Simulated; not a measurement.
Species: the molybdenum ion Mo4+. Configuration: [Kr] 4d2 (the NIST ground configuration).

Calculated with a radial shooting solver on a logarithmic mesh with Libxc functionals: Dirac Kohn-Sham, LDA (Slater exchange, Perdew-Zunger correlation), spin-unpolarised, spherical densities, finite nucleus; open shells are shared between the two j in proportion to 2j + 1; Fermi nuclear charge, rms radius 4.4091 fm.

Energy parts (hartree):
| part | energy |
|---|---|
| total | -4041.65237 |
| kinetic | 4189.79647 |
| electron-nucleus | -9701.95282 |
| Hartree | 1588.43592 |
| exchange-correlation | -117.93195 |

Orbitals (lengths in bohr, moments of r in powers of bohr):
orbital  occ.  eigenvalue (hartree)      <r>
1s1/2       2             -728.8823  0.03520
2s1/2       2             -104.5087   0.1536
2p1/2       2             -96.35536   0.1308
2p3/2       4             -92.44624   0.1354
3s1/2       2             -19.25508   0.4294
3p1/2       2             -16.15076   0.4237
3p3/2       4             -15.50579   0.4343
3d3/2       4              -9.99729   0.4131
3d5/2       6              -9.87493   0.4166
4s1/2       2              -4.09031    1.087
4p1/2       2              -3.18213    1.175
4p3/2       4              -3.08244    1.202
4d3/2     0.8              -1.71534    1.512
4d5/2     1.2              -1.70328    1.522

The highest occupied level is 4d5/2 at -46.349 eV. The density falls to 0.001 e/bohr^3 at r = 3.03 bohr.

Run time: the calculation behind this took 0.14 s of wall time on one thread of Intel Xeon Platinum 8488C. The host was shared, so the time is rough.
